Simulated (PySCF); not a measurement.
(H2Al-mu-Et)2, C4H14Al2.
Cartesian coordinates in Å at the PBE0-D3(BJ)/def2-SVP level; atoms count from 1:
```xyz
20
C4H14Al2 angstrom
Al    -0.821   -1.202   -0.218
H     -0.070   -2.588   -0.032
H     -2.380   -1.061   -0.491
C     -0.385   -0.073    1.576
C     -1.090    1.045    2.358
Al     0.094    1.156   -0.114
H      1.557    1.695    0.180
H     -1.141    2.098   -0.451
C      0.314   -0.226   -1.753
C      1.733   -0.776   -1.926
H     -0.896   -1.015    1.873
H      0.641   -0.231    1.953
H     -0.600    2.025    2.227
H     -1.092    0.840    3.440
H     -2.132    1.166    2.025
H     -0.401   -0.821   -2.360
H      0.215    0.744   -2.285
H      1.823   -1.787   -1.503
H      2.023   -0.831   -2.987
H      2.472   -0.143   -1.412
```

The calculation used PBE0-D3(BJ)/def2-SVP geometry optimisation, gas phase (PySCF).

(1) Which atoms are bound to Al1, and at what distances?

(2) List the angles at Al1.

(3) What is the shape at Al1?

(4) Which atoms are bound to C4, and at what distances?

(5) List the angles at C4.

(6) Describe the arrangement about C4 in numbers.

(7) What are the other bond lengths?

(8) Give some angles away from the centre.

(9) What are the rotational constants (commonest isotopes, rigid rotor)?

## Answers

(1) 4 atoms: H2 1.588 Å, H3 1.589 Å, C9 2.145 Å, C4 2.164 Å. The nearest atom not counted as bound is H11, at 2.10 Å.

(2) 
```
    angle  degrees  distance of the outer atoms (Å)
H2–Al1–H3    124.2                             2.81
H3–Al1–C9    110.8                             3.09
H3–Al1–C4    107.1                             3.04
H2–Al1–C4    105.2                             3.00
C4–Al1–C9    104.4                             3.40
H2–Al1–C9    103.3                             2.95
```

(3) Distorted tetrahedral: angles from 103.3° to 124.2°; τ4 = (360° − α − β)/141° = 0.89 with α and β the two widest (0 for a square, 1 for a tetrahedron). The Al–C distances aren't all alike: 2.145 to 2.164 Å.

(4) 5 atoms: H12 1.104 Å, H11 1.112 Å, C5 1.536 Å, Al6 2.144 Å, Al1 2.164 Å. The nearest atom not counted as bound is H15, at 2.19 Å (others tie with it).

(5) 
```json
{"angle": "Al6–C4–H11", "degrees": "143.0", "distance of the outer atoms (Å)": "3.10"}
{"angle": "Al1–C4–C5", "degrees": "135.2", "distance of the outer atoms (Å)": "3.43"}
{"angle": "Al1–C4–H12", "degrees": "113.3", "distance of the outer atoms (Å)": "2.79"}
{"angle": "C5–C4–H12", "degrees": "110.9", "distance of the outer atoms (Å)": "2.19"}
{"angle": "C5–C4–H11", "degrees": "105.6", "distance of the outer atoms (Å)": "2.13"}
{"angle": "H11–C4–H12", "degrees": "102.4", "distance of the outer atoms (Å)": "1.73"}
{"angle": "Al6–C4–H12", "degrees": "98.2", "distance of the outer atoms (Å)": "2.55"}
{"angle": "C5–C4–Al6", "degrees": "95.0", "distance of the outer atoms (Å)": "2.74"}
{"angle": "Al1–C4–Al6", "degrees": "72.0", "distance of the outer atoms (Å)": "2.53"}
{"angle": "Al1–C4–H11", "degrees": "71.7", "distance of the outer atoms (Å)": "2.10"}
```

(6) τ5 = (β − α)/60° = 0.13 from the two widest angles, 143.0° and 135.2° (0 for a square pyramid, 1 for a trigonal bipyramid). The C–Al distances aren't all alike: 2.144 to 2.164 Å.

(7) C5–H13 and 5 like bonds 1.101 Å; Al6–C9 2.155 Å.

(8) C4–Al6–C9 104.8°, Al1–C9–C10 114.1°.

(9) A = 3399, B = 1464, C = 1203 MHz: an asymmetric top.

Point group: C1 (no symmetry element, even within 0.4 Å). Charge 0, singlet. PBE0-D3(BJ)/def2-SVP frequencies: not computed here.

Cost: the PBE0-D3(BJ)/def2-SVP geometry optimisation behind this (20 atoms in its input) needed 5.8 min of wall time on one thread of Arm Neoverse V1, with a peak memory of 0.68 GiB. The host was shared with other jobs, which can slow a run.
